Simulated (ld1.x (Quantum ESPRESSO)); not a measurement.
## Pseudopotential generation for Mg: PAW, PBEsol, scalar-relativistic.

The input file (ld1.x (Quantum ESPRESSO) 7.5):

```
&input
   title='Mg', zed=12., rel=1, dft='PBESOL', iswitch=3,
   config='[Ne] 3s1 3p0',
   nld=2, rlderiv=1.35, eminld=-9.0, emaxld=5.0, deld=0.04
 /
 &inputp
   pseudotype=3, lpaw=.true., tm=.true., lloc=-2, rcloc=0.85,
   nlcc=.true., new_core_ps=.true., rcore=1.00,
   which_augfun='BESSEL', rmatch_augfun=0.95,
   file_pseudopw='Mg.UPF', file_wfcaegen='ae.wfc', file_wfcncgen='nc.wfc', file_beta='beta', file_chi='chi', file_wfcusgen='us.wfc'
 /
4
2S  1  0   2.00   0.00  1.00  1.25  0.0
3S  2  0   1.00   0.00  1.00  1.25  0.0
2P  2  1   6.00   0.00  1.00  1.05  0.0
3P  3  1   0.00   0.00  1.00  1.05  0.0
 &test
   configts(1)='2s2 2p6 3s1 3p0'
 /
```

Command:

```bash
ld1.x < Mg.in > Mg.out
```

The program printed (shortened: banner, matrices, multipoles, cross overlaps and the repeated all-electron block are left out):

```
Program LD1 v.7.5
     --------------------------- All-electron run ----------------------------

     Mg
     scalar relativistic calculation

     atomic number is 12.00
     dft =PBESOL   lsd =0 sic =0 latt =0  beta=0.20 tr2=1.0E-14
     Exchange-correlation= PBESOL
                           (   1   4  10   8   0   0   0)
     mesh =1129 r(mesh) = 100.99726 a.u. xmin = -7.00 dx = 0.01250
     1 Ry =  13.60569312 eV, c = 137.03599908

     n l     nl                  e(Ry)          e(Ha)          e(eV)
     1 0     1S 1( 2.00)       -93.0377       -46.5188     -1265.8423
     2 0     2S 1( 2.00)        -6.5161        -3.2580       -88.6561
     2 1     2P 1( 6.00)        -4.0867        -2.0434       -55.6026
     3 0     3S 1( 1.00)        -0.8313        -0.4156       -11.3099
     3 1     3P 1( 0.00)        -0.5152        -0.2576        -7.0103

     final scf error:  6.7E-15 reached in  28 iterations

     Etot =    -399.099104 Ry,    -199.549552 Ha,   -5430.019940 eV

     Ekin =     399.483478 Ry,     199.741739 Ha,    5435.249616 eV
     Encl =    -951.347471 Ry,    -475.673735 Ha,  -12943.741738 eV
     Eh   =     184.150127 Ry,      92.075064 Ha,    2505.490122 eV
     Exc  =     -31.385240 Ry,     -15.692620 Ha,    -427.017939 eV

     normalization and overlap integrals

     s(1S/1S) =  1.000000  <r> =   0.1308  <r2> =    0.0231  r(max) =   0.0854
     s(2S/2S) =  1.000000  <r> =   0.6976  <r2> =    0.5860  r(max) =   0.5502
     s(2P/2P) =  1.000000  <r> =   0.6879  <r2> =    0.6074  r(max) =   0.4796
     s(3S/3S) =  1.000000  <r> =   2.8032  <r2> =    9.0627  r(max) =   2.3752
     s(3P/3P) =  1.000000  <r> =   3.4973  <r2> =   14.2160  r(max) =   2.9376

     ------------------------ End of All-electron run ------------------------

     --------------------- Generating PAW atomic setup --------------------

      Generating local potential from pseudized AE potential:
      Matching radius rcloc =   0.8500
      Enforcing V''(0)=0 (lloc=-2)

      Local pseudo, rcloc= 0.852 Estimated cut-off energy=    42.17 Ry

      Computing core charge for nlcc:

       r > 1.00 : true rho core
      Core charge pseudized with two Bessel functions
      Integrated core pseudo-charge :   0.00
      Wfc-us  2S rcutus= 1.240  Estimated cut-off energy=    34.46 Ry
      Wfc-us  3S rcutus= 1.240  Estimated cut-off energy=    72.33 Ry
      Wfc-us  2P rcutus= 1.041  Estimated cut-off energy=    74.50 Ry
      Wfc-us  3P rcutus= 1.041  Estimated cut-off energy=   130.83 Ry

     Required augmentation: BESSEL   radius:    0.950000
     Suggested rho cutoff for augmentation:  59.91 Ry

     Estimated PAW energy = -139.814884 Ryd

     ------------------- End of pseudopotential generation -------------------

     Computing logarithmic derivative in   1.34496
     Computing logarithmic derivative in   1.34496
     Computing the partial wave expansion
     R is outside the sphere for l=    0 j= 0.00
     R is outside the sphere for l=    0 j= 0.00
     R is outside the sphere for l=    1 j= 0.00
     R is outside the sphere for l=    1 j= 0.00

     ---------------------- Testing the pseudopotential ----------------------

     Mg
     scalar relativistic calculation

     atomic number is 12.00   valence charge is 10.00
     dft = SLA  PW   PSX  PSC   lsd =0 sic =0 latt =0  beta=0.20 tr2=1.0E-14
     mesh =1129 r(mesh) = 100.99726 xmin = -7.00 dx = 0.01250

     n l     nl             e AE (Ry)        e PS (Ry)    De AE-PS (Ry)
     1 0     2S   1( 2.00)       -6.51610       -6.51607       -0.00003
     2 1     2P   1( 6.00)       -4.08671       -4.08669       -0.00002
     2 0     3S   1( 1.00)       -0.83126       -0.83125       -0.00001
     3 1     3P   1( 0.00)       -0.51525       -0.51524       -0.00001

     eps = 5.1E-15  iter =  6

     Etot =    -399.099104 Ry,    -199.549552 Ha,   -5430.019940 eV
     Etotps =  -139.814916 Ry,     -69.907458 Ha,   -1902.278840 eV

     Ekin =     130.227186 Ry,      65.113593 Ha,    1771.831134 eV
     Encl =    -331.107181 Ry,    -165.553590 Ha,   -4504.942692 eV
     Ehrt =      92.450362 Ry,      46.225181 Ha,    1257.851258 eV
     Ecxc =     -31.385284 Ry,     -15.692642 Ha,    -427.018541 eV
     (Ecc =      -0.000015 Ry,      -0.000007 Ha,      -0.000204 eV)

     ---------------------- End of pseudopotential test ----------------------
```

The ghost test of this file was not conclusive. Its overlap operator is not positive definite in a basis up to 400 Ry (lowest eigenvalue s -0.09), so the file is unfit for use: the generalised eigenproblem breaks down once the basis is large enough, and its test numbers describe a broken file.

Generation and configuration tests took about 1.4 s on one core of a shared server CPU.
